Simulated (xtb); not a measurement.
xtb input (GFN2-xTB):

```bash
xtb mol.xyz --gfn 2 --sp --chrg -1 --uhf 0
```
mol.xyz:
```
12

C      2.01116647    -0.14116608     0.71674298
C      1.15883453    -0.33527093    -0.33786334
C      0.13229414     0.46972550    -0.86666829
C     -1.15292901     0.53841472    -0.52702235
C     -1.85067398    -0.27528177     0.55290036
H      2.85268462    -0.80350910     0.88741236
H      1.92767184     0.72969003     1.35854973
H      1.37008135    -1.22551488    -0.94347189
H     -1.83038786     1.22947215    -1.04684084
H     -2.36518297     0.36225888     1.28750256
H     -2.62119744    -0.94214988     0.13588835
H     -1.12582231    -0.88877581     1.09242370
```

Output:

```
-----------------------------------------------------------
     |                   =====================                   |
     |                           x T B                           |
     |                   =====================                   |
     |                         S. Grimme                         |
     |          Mulliken Center for Theoretical Chemistry        |
     |                    University of Bonn                     |
      -----------------------------------------------------------

   xtb is free software: you can redistribute it and/or modify it under
   the terms of the GNU Lesser General Public License as published by
   the Free Software Foundation, either version 3 of the License, or
   (at your option) any later version.

   xtb is distributed in the hope that it will be useful,
   but WITHOUT ANY WARRANTY; without even the implied warranty of
   MERCHANTABILITY or FITNESS FOR A PARTICULAR PURPOSE.  See the
   GNU Lesser General Public License for more details.

   Cite this work as:
   * C. Bannwarth, E. Caldeweyher, S. Ehlert, A. Hansen, P. Pracht,
     J. Seibert, S. Spicher, S. Grimme, WIREs Comput. Mol. Sci., 2020, 11,
     e01493. DOI: 10.1002/wcms.1493

   for GFN2-xTB:
   * C. Bannwarth, S. Ehlert and S. Grimme., J. Chem. Theory Comput., 2019,
     15, 1652-1671. DOI: 10.1021/acs.jctc.8b01176
   for GFN1-xTB:
   * S. Grimme, C. Bannwarth, P. Shushkov, J. Chem. Theory Comput., 2017,
     13, 1989-2009. DOI: 10.1021/acs.jctc.7b00118
   for GFN0-xTB:
   * P. Pracht, E. Caldeweyher, S. Ehlert, S. Grimme, ChemRxiv, 2019, preprint.
     DOI: 10.26434/chemrxiv.8326202.v1
   for GFN-FF:
   * S. Spicher and S. Grimme, Angew. Chem. Int. Ed., 2020, 59, 15665-15673.
     DOI: 10.1002/anie.202004239

   for ALPB and GBSA implicit solvation:
   * S. Ehlert, M. Stahn, S. Spicher, S. Grimme, J. Chem. Theory Comput.,
     2021, 17, 4250-4261. DOI: 10.1021/acs.jctc.1c00471

   for ddCOSMO and CPCM-X implicit solvation:
   * M. Stahn, S. Ehlert, S. Grimme, J. Phys. Chem. A,
     2023, XX, XXXX-XXXX. DOI: 10.1021/acs.jpca.3c04382

   for DFT-D4:
   * E. Caldeweyher, C. Bannwarth and S. Grimme, J. Chem. Phys., 2017,
     147, 034112. DOI: 10.1063/1.4993215
   * E. Caldeweyher, S. Ehlert, A. Hansen, H. Neugebauer, S. Spicher,
     C. Bannwarth and S. Grimme, J. Chem. Phys., 2019, 150, 154122.
     DOI: 10.1063/1.5090222
   * E. Caldeweyher, J.-M. Mewes, S. Ehlert and S. Grimme, Phys. Chem. Chem. Phys.
     2020, 22, 8499-8512. DOI: 10.1039/D0CP00502A

   for sTDA-xTB:
   * S. Grimme and C. Bannwarth, J. Chem. Phys., 2016, 145, 054103.
     DOI: 10.1063/1.4959605

   in the mass-spec context:
   * V. Asgeirsson, C. Bauer and S. Grimme, Chem. Sci., 2017, 8, 4879.
[...]
         :: -> isotropic ES            0.119235176127 Eh    ::
         :: -> anisotropic ES          0.019054163471 Eh    ::
         :: -> anisotropic XC          0.009468581832 Eh    ::
         :: -> dispersion             -0.007675637044 Eh    ::
         :: repulsion energy           0.245768699469 Eh    ::
         :: add. restraining           0.000000000000 Eh    ::
         :: total charge              -1.000000000000 e     ::
         :::::::::::::::::::::::::::::::::::::::::::::::::::::

           -------------------------------------------------
          |                Property Printout                |
           -------------------------------------------------

    * Orbital Energies and Occupations

         #    Occupation            Energy/Eh            Energy/eV
      -------------------------------------------------------------
         1        2.0000           -0.4107359             -11.1767
         2        2.0000           -0.3733552             -10.1595
         3        2.0000           -0.3592864              -9.7767
         4        2.0000           -0.3322985              -9.0423
         5        2.0000           -0.3070957              -8.3565
         6        2.0000           -0.3026240              -8.2348
         7        2.0000           -0.2892249              -7.8702
         8        2.0000           -0.2707237              -7.3668
         9        2.0000           -0.2542088              -6.9174
        10        2.0000           -0.2356811              -6.4132
        11        2.0000           -0.2111274              -5.7451
        12        2.0000           -0.1715284              -4.6675
        13        2.0000           -0.1410371              -3.8378
        14        2.0000           -0.0765946              -2.0842 (HOMO)
        15                          0.0452529               1.2314 (LUMO)
        16                          0.0578961               1.5754
        17                          0.3205691               8.7231
        18                          0.3290633               8.9543
        19                          0.3521461               9.5824
        20                          0.3640906               9.9074
        21                          0.3735518              10.1649
        22                          0.3800182              10.3408
        23                          0.4099719              11.1559
        24                          0.5267020              14.3323
        25                          0.6479598              17.6319
       ...                                ...                  ...
        27                          0.9054175              24.6377
      -------------------------------------------------------------
                  HL-Gap            0.1218475 Eh            3.3156 eV
             Fermi-level           -0.0156708 Eh           -0.4264 eV

     #   Z          covCN         q      C6AA      α(0)
     1   6 C        2.833    -0.178    32.650     9.364
     2   6 C        2.890    -0.033    28.832     8.803
     3   6 C        1.965    -0.246    38.425    10.010
     4   6 C        2.885    -0.085    30.128     8.999
     5   6 C        3.748    -0.069    21.898     6.674
     6   1 H        0.925    -0.085     5.055     3.516
     7   1 H        0.925    -0.070     4.631     3.365
     8   1 H        0.924    -0.067     4.520     3.325
     9   1 H        0.923    -0.084     5.040     3.511
    10   1 H        0.923    -0.037     3.789     3.044
    11   1 H        0.923    -0.039     3.842     3.065
    12   1 H        0.924    -0.005     3.146     2.774

 Mol. C6AA /au·bohr⁶  :       1753.050307
 Mol. C8AA /au·bohr⁸  :      39090.037435
 Mol. α(0) /au        :         66.450801

Wiberg/Mayer (AO) data.
largest (>0.10) Wiberg bond orders for each atom

 ---------------------------------------------------------------------------
     #   Z sym  total        # sym  WBO       # sym  WBO       # sym  WBO
 ---------------------------------------------------------------------------
     1   6 C    3.860 --     2 C    1.628     7 H    0.978     6 H    0.975
                             3 C    0.217
     2   6 C    3.966 --     1 C    1.628     3 C    1.344     8 H    0.949
     3   6 C    3.546 --     4 C    1.906     2 C    1.344     1 C    0.217
     4   6 C    3.918 --     3 C    1.906     5 C    0.973     9 H    0.960
     5   6 C    3.974 --    12 H    0.989    10 H    0.980    11 H    0.979
                             4 C    0.973
     6   1 H    0.992 --     1 C    0.975
     7   1 H    0.995 --     1 C    0.978
     8   1 H    0.996 --     2 C    0.949
     9   1 H    0.992 --     4 C    0.960
    10   1 H    0.999 --     5 C    0.980
    11   1 H    0.998 --     5 C    0.979
    12   1 H    1.000 --     5 C    0.989
 ---------------------------------------------------------------------------

Topologies differ in total number of bonds
Writing topology from bond orders to xtbtopo.mol

molecular dipole:
                 x           y           z       tot (Debye)
 q only:       -0.607      -0.157       0.047
   full:       -0.742      -0.471       0.411       2.466
molecular quadrupole (traceless):
                xx          xy          yy          xz          yz          zz
 q only:       -8.449       2.097       4.993      -2.881       0.878       3.456
  q+dip:       -5.072       0.523       3.789      -2.197       2.176       1.283
   full:       -5.863       0.998       4.270      -2.379       2.471       1.593

           -------------------------------------------------
          | TOTAL ENERGY              -14.324276375061 Eh   |
          | GRADIENT NORM               0.026559619773 Eh/α |
          | HOMO-LUMO GAP               3.315640050880 eV   |
           -------------------------------------------------
Note: The following floating-point exceptions are signalling: IEEE_UNDERFLOW_FLAG IEEE_DENORMAL
normal termination of xtb

------------------------------------------------------------------------
------------------------------------------------------------------------
 total:
 SCF:
```
